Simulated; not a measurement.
`B[SiH](Br)N=C` + `C[NH][GeH3]` → `B[N](C)[GeH3]` + `C=N[SiH2]Br`  (cleavage of the B–Si bond)

Computed with an electronic-structure code on PBE0-D4/def2-TZVP structures; ΔE is electronic, products minus reactants. CCSD(T)/CBS adds triple-zeta CCSD(T) − MP2 to the extrapolated MP2 energy (def2 sets, frozen cores). DFT in def2-TZVPP. B3LYP here is the variant with VWN-RPA as its local correlation; programs differ in this. HSE06 is defined as in plane-wave codes. For Br, Ge outer-core shells are correlated without core-valence functions, which leaves a few kJ/mol of doubt a bond. Scalar relativity is left out up to krypton. Each species was taken in one conformer, which may not be the lowest. Close contacts that the SMILES don't draw, and that count in the energies: Br···B 2.40 Å in `B[SiH](Br)N=C`.

`B[SiH](Br)N=C`:

Cartesian coordinates in Å:
```
B 0.232 1.031 1.660
Si -0.612 0.669 -0.059
Br -1.152 -0.934 1.567
N 0.228 0.045 -1.404
C 0.610 -1.104 -1.732
H 1.322 0.592 1.860
H -0.325 1.726 2.451
H -1.887 1.233 -0.550
H 1.202 -1.250 -2.642
H 0.383 -2.008 -1.150
```

`C[NH][GeH3]`:

Cartesian coordinates in Å:
```
C -0.482 0.906 0.957
N -0.240 -0.465 0.551
Ge 0.650 -0.754 -1.032
H -0.873 0.935 1.978
H -1.180 1.461 0.314
H 0.463 1.457 0.963
H -1.072 -1.032 0.639
H 0.709 -2.273 -1.249
H 2.057 -0.154 -0.871
H -0.032 -0.081 -2.250
```

`B[N](C)[GeH3]`:

```xyz
12

B    -1.136   -1.083    0.537
N    -0.149   -0.256    0.016
C     0.758   -0.683   -1.036
Ge    0.098    1.486    0.624
H    -1.854   -0.672    1.404
H    -1.251   -2.199    0.108
H     0.534   -1.711   -1.320
H     1.802   -0.636   -0.705
H     0.663   -0.051   -1.925
H     1.540    1.607    1.151
H    -0.931    1.761    1.720
H    -0.075    2.438   -0.574
```

`C=N[SiH2]Br`:

Z-matrix (Å, degrees):
```
Si
N 1 1.735
Br 1 2.213 2 108.0
H 1 1.488 2 112.6 3 118.7
H 1 1.478 2 108.7 3 -117.3
C 2 1.259 1 122.8 3 -115.2
H 6 1.102 2 124.3 1 0.3
H 6 1.096 2 120.1 1 -179.7
```

| level | ΔE (kcal/mol) | difference from CCSD(T)/CBS |
| --- | --- | --- |
| revPBE-D4 | -33.6 | 6.6 |
| BLYP-D4 | -37.6 | 2.6 |
| B3LYP-D4 | -39.3 | 0.9 |
| r2SCAN0-D4 | -38.1 | 2.1 |
| CAM-B3LYP-D4 | -41.5 | -1.3 |
| ωB97X-V | -39.8 | 0.4 |
| ωB97M-V | -39.8 | 0.4 |
| BLYP | -37.9 | 2.3 |
| r2SCAN0 | -38.2 | 2.0 |
| HSE06 | -36.0 | 4.2 |
| RPA@PBE/def2-TZVPP | -41.0 | -0.8 |
| MP2/def2-SVP | -44.8 | -4.6 |
| CCSD/def2-SVP | -44.4 | -4.2 |
| HF/def2-TZVPP | -47.1 | -6.9 |
| CCSD(T)/def2-TZVPP | -40.9 | -0.7 |
| MP2/CBS(def2) | -41.1 | -0.9 |
| CCSD(T)/CBS | -40.2 | 0 |

Task: What do rigid-rotor, harmonic-oscillator terms from PBE0-D4/def2-TZVP frequencies (298.15 K, 1 bar) make of the CCSD(T)/CBS value? (An estimate is asked.)

Result: the program gave: ΔZPE = -0.4 kcal/mol, ΔH = -41.0 kcal/mol, ΔS = -9 J/(mol·K), ΔG = -40.4 kcal/mol.

Largest T1 diagnostic among the species: 0.013.

In def2-TZVPP, CCSD(T) changes the Hartree–Fock value by +6.2 kcal/mol (the triples alone add +1.0 kcal/mol) and MP2 changes it by +5.3 kcal/mol. From PBE to PBE0 (25 % exact exchange), in def2-TZVPP and without D4, ΔE moves by −2.5 kcal/mol. At CCSD(T), def2-SVP lies −3.7 kcal/mol from the extrapolated value and def2-TZVPP −0.7 kcal/mol.

CCSD(T)/CBS has its own doubt, a few kJ/mol and more with outer-core shells, so smaller differences from it don't rank the levels.

Wall times of runs on species here (8 to 12 atoms): BLYP-D4/def2-TZVPP single point (4 runs), 1.4 to 3 s each on 2 to 4 threads; PBE0-D4/def2-TZVPP single point (4 runs), 1.9 to 4.4 s each on 2 to 4 threads; B3LYP-D4/def2-TZVPP single point (4 runs), 2.8 to 6.5 s each on 2 to 4 threads; wB97X-V/def2-TZVPP single point (4 runs), 5.5 to 13 s each on 2 to 4 threads; wB97M-V/def2-TZVPP single point (4 runs), 7.5 to 19 s each on 2 to 4 threads; CCSD(T)/def2-TZVPP single point (4 runs), 3.3 s to 2.7 min each on 2 to 4 threads, plus one NVIDIA H100 GPU for one of the runs. They ran on AMD EPYC 7R13 or Arm Neoverse V2 (where recorded). Some hosts and some GPUs were shared with other jobs. The program was a development build.
